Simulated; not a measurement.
Values are calculated unless marked as measured or tabulated.
Species: Li. Configuration: 1s1.75 2s1 2p0.25 (fractional occupations, a model configuration). Code: a radial shooting solver on a logarithmic mesh with Libxc functionals. Model: non-relativistic Kohn-Sham, r2SCAN, spin-unpolarised, spherical densities, point nucleus; meta-GGA in the generalised Kohn-Sham scheme; without spin polarisation the odd electron is poorly described.

Radial electron density D(r) = 4 pi r^2 rho(r):

```
   r/bohr * D(r) (the largest magnitude, 2.56, reaches the edge; | marks zero)
  0.02324 | *
  0.02578 | *
  0.02884 | *
  0.03226 |  *
  0.03579 |   *
  0.04003 |   *
  0.04442 |    *
  0.04969 |     *
  0.05513 |       *
  0.06166 |        *
  0.06897 |          *
  0.07653 |            *
   0.0856 |              *
  0.09498 |                 *
   0.1062 |                    *
   0.1188 |                       *
   0.1319 |                           *
   0.1475 |                              *
   0.1636 |                                  *
    0.183 |                                      *
   0.2047 |                                          *
   0.2272 |                                              *
   0.2541 |                                                 *
   0.2819 |                                                    *
   0.3154 |                                                     *
   0.3499 |                                                      *
   0.3914 |                                                     *
   0.4378 |                                                    *
   0.4858 |                                                 *
   0.5433 |                                            *
   0.6029 |                                       *
   0.6743 |                                 *
   0.7542 |                           *
   0.8369 |                     *
   0.9361 |                *
    1.039 |           *
    1.162 |        *
    1.289 |      *
    1.442 |    *
    1.613 |    *
     1.79 |    *
    2.002 |     *
    2.221 |     *
    2.484 |      *
    2.779 |      *
    3.083 |      *
    3.449 |      *
    3.827 |     *
     4.28 |    *
    4.787 |   *
    5.312 |  *
    5.941 | *
    6.593 |*
    7.374 |*
    8.182 *
    9.152 *
    10.24 *
    11.36 *
     12.7 *
     14.1 *
```

D(r) has 2 maxima, at r = 0.353, 2.94 bohr, and minima at 1.63 bohr, inside which lie 1.80 electrons.

Cost: the run behind this took 0.06 s of wall time on one thread (processor not recorded).
